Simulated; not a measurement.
Species: Md93+. Configuration: [He] 2s2 2p4.

All-electron calculation, non-relativistic Kohn-Sham, Tao-Mo meta-GGA, spin-polarised, spherical densities, point nucleus; open shells are filled with parallel spins first (spin-orbit coupling, left out, can overturn this in heavy ions); meta-GGA in the generalised Kohn-Sham scheme; relativity is left out, which matters for an element this heavy. Program: a radial shooting solver on a logarithmic mesh with Libxc functionals.

Energy parts (hartree):
| part | energy |
|---|---|
| total | -17286.9172 |
| kinetic | 17286.6381 |
| electron-nucleus | -35130.5692 |
| Hartree | 696.7532 |
| exchange-correlation | -139.7393 |

Orbitals (lengths in bohr, moments of r in powers of bohr; <r^-3> diverges for s and p1/2):
orbital  occ.  eigenvalue (hartree)      <r^2>  <r^-3>
1s up       1             -4883.077  0.0002980       -
1s down     1             -4881.475  0.0002978       -
2s up       1             -1156.076   0.004347       -
2s down     1             -1153.465   0.004357       -
2p up       3             -1140.879   0.003163   39450
2p down     1             -1137.599   0.003172   39380

The highest occupied level is 2p down at -30956 eV. Summed over all electrons, <r^2> = 0.02196 bohr^2, which gives a Langevin (diamagnetic) susceptibility term of -0.0174 x 10^-6 cm^3/mol. The spin density at the nucleus is 34.0 e/bohr^3 (1s -122.6, 2s 156.7). The density falls to 0.001 e/bohr^3 at r = 0.24 bohr.

Time and hardware: the run behind this took 0.07 s of wall time on one thread (processor not recorded).
